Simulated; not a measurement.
The numbers below are computed, except where a source is named.
Neutral chlorine, 17 electrons, occupied as [Ne] 3p5 4f2 (not the ground configuration). Code: a radial shooting solver on a logarithmic mesh with Libxc functionals. Model: non-relativistic Kohn-Sham, LDA (Slater exchange, Perdew-Wang correlation), spin-polarised, spherical densities, point nucleus; open shells are filled with parallel spins first.

Normalised radial functions P(r) = r R(r), r in bohr:

```
   r/bohr * 3s up (the largest magnitude, 0.926, reaches the edge; | marks zero)
  0.01505                             |    *
  0.01738                             |    *
  0.02023                             |     *
  0.02356                             |     *
   0.0272                             |      *
  0.03167                             |      *
  0.03658                             |      *
  0.04258                             |      *
  0.04917                             |      *
  0.05725                             |      *
  0.06611                             |      *
  0.07697                             |     *
  0.08889                             |   *
   0.1035                             |  *
   0.1195                             *
   0.1391                           * |
    0.162                        *    |
    0.187                     *       |
   0.2178                  *          |
   0.2515                *            |
   0.2928               *             |
   0.3381                *            |
   0.3936                  *          |
   0.4546                     *       |
   0.5292                           * |
   0.6112                             |   *
   0.7115                             |          *
   0.8283                             |                 *
   0.9566                             |                      *
    1.114                             |                         *
    1.286                             |                          *
    1.497                             |                        *
    1.729                             |                     *
    2.013                             |                *
    2.325                             |           *
    2.706                             |      *
    3.126                             |   *
    3.639                             | *
    4.202                             |*
    4.892                             *
    5.695                             *
    6.577                             *
    7.657                             *
    8.843                             *
    10.29                             *
    11.89                             *
    13.84                             *
    15.98                             *
    18.61                             *
    21.49                             *
    25.02                             *
    28.89                             *
    33.64                             *
```

3s up (empty): eigenvalue -40.379 eV, 2 radial nodes at r = 0.122, 0.556 bohr, <r> = 1.43 bohr, 90 % of the charge inside 2.14 bohr.

The run behind this took 0.08 s of wall time on one thread (processor not recorded).
